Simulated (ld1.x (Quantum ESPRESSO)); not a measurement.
PBEsol RRKJ dataset for hafnium, scalar-relativistic all-electron reference.

The input file (ld1.x (Quantum ESPRESSO) 7.5):

```
&input
   title='Hf', zed=72., rel=1, dft='PBESOL', iswitch=3,
   config='[Xe] 4f14 5d2 6s2 6p0',
   nld=3, rlderiv=3.20, eminld=-5.0, emaxld=5.0, deld=0.02
 /
 &inputp
   pseudotype=2, tm=.false., rho0=0.02, lloc=-1, rcloc=1.55,
   nlcc=.true., new_core_ps=.true.,
   file_pseudopw='Hf.UPF', file_wfcaegen='ae.wfc', file_wfcncgen='nc.wfc', file_beta='beta', file_chi='chi'
 /
3
6S  1  0   2.00   0.00  2.10  2.10  0.0
5P  2  1   6.00   0.00  1.65  1.65  0.0
5D  3  2   2.00   0.00  2.95  2.95  0.0
 &test
   configts(1)='5p6 5d2 6s2 6p0'
 /
```

Command:

```bash
ld1.x < Hf.in > Hf.out
```

Resulting log (shortened: banner, matrices, multipoles, cross overlaps and the repeated all-electron block are left out):

```
[... start of the log left out ...]
     s(4P/4P) =  1.000000  <r> =   0.4978  <r2> =    0.2820  r(max) =   0.4599
     s(3D/3D) =  1.000000  <r> =   0.1890  <r2> =    0.0419  r(max) =   0.1550
     s(5S/5S) =  1.000000  <r> =   1.1347  <r2> =    1.4492  r(max) =   1.0109
     s(5P/5P) =  1.000000  <r> =   1.3424  <r2> =    2.0513  r(max) =   1.1599
     s(4D/4D) =  1.000000  <r> =   0.5353  <r2> =    0.3325  r(max) =   0.4716
     s(4F/4F) =  1.000000  <r> =   0.6774  <r2> =    0.5955  r(max) =   0.4542
     s(5D/5D) =  1.000000  <r> =   2.5039  <r2> =    7.8670  r(max) =   1.6876
     s(6S/6S) =  1.000000  <r> =   3.4362  <r2> =   13.4643  r(max) =   2.8888
     s(6P/6P) =  1.000000  <r> =   5.0709  <r2> =   30.0624  r(max) =   4.0484

     ------------------------ End of All-electron run ------------------------

     --------------------- Generating NC pseudopotential ---------------------

      Generating local potential from pseudized AE potential:
      Matching radius rcloc =   1.5500

      Local pseudo, rcloc= 1.566 Estimated cut-off energy=    10.21 Ry

      Computing core charge for nlcc:

       r > 1.00 : true rho core
      Core charge pseudized with two Bessel functions
      Integrated core pseudo-charge :  22.34
     Message from routine compute phi:
     negative determinant

      ld=   0.792824 f2ae  0.684626 faenor  0.108361
           0        1272        1271   99.318700937059646

 %%%%%%%%%%%%%%%%%%%%%%%%%%%%%%%%%%%%%%%%%%%%%%%%%%%%%%%%%%%%%%%%%%%%%%%%%%%%%%
     Error in routine compute_chi (1):
     n is too large
 %%%%%%%%%%%%%%%%%%%%%%%%%%%%%%%%%%%%%%%%%%%%%%%%%%%%%%%%%%%%%%%%%%%%%%%%%%%%%%

     stopping ...
```

The run stopped because the Bessel-function wave could not be built (negative determinant in compute_phi), and the routine for χ then failed on it.

The run took about 0.14 s on one core of a shared server CPU.
